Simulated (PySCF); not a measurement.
CmN: from constants to spectrum

PBE constants of CmN, octet, about 7.3 electrons in the 5f shell (Mulliken) (basis Cm ANO-RCC-VDZP, N ANO-RCC-VDZP; spin-free X2C with a Gaussian nucleus; PySCF 2.14; masses 247.0703 and 14.0031 u):

| Property | Result |
| --- | --- |
| ωe | 805.7 cm⁻¹ |
| ωexe | 3.2 cm⁻¹ |
| Be | 0.39535 cm⁻¹ |
| αe | 0.00248 cm⁻¹ |
| De to Cm (5f7 6d1 7s2) + N | 5.43 eV |

(1) What force constant and bond length do these constants imply?

(2) Estimate the centrifugal constant D from the Kratzer relation and find the Dunham coefficient a1.

Spin–orbit coupling is left out, which matters for elements this heavy, above all for dissociation energies. The state is the lowest single determinant that the PBE0 search found; with open d or f shells the true ground state can be another one.

Answers

(1) Reduced mass μred = 13.252 u; k = 5.8918×10⁻⁷·μred·ωe² (u, cm⁻¹, mdyn/Å) = 5.07 mdyn/Å; Re = √(16.8576/(μred·Be)) (u, cm⁻¹, Å) = 1.794 Å.

(2) D = 4Be³/ωe² = 3.81e-07 cm⁻¹; a1 = −1 − αeωe/(6Be²) = -3.13.
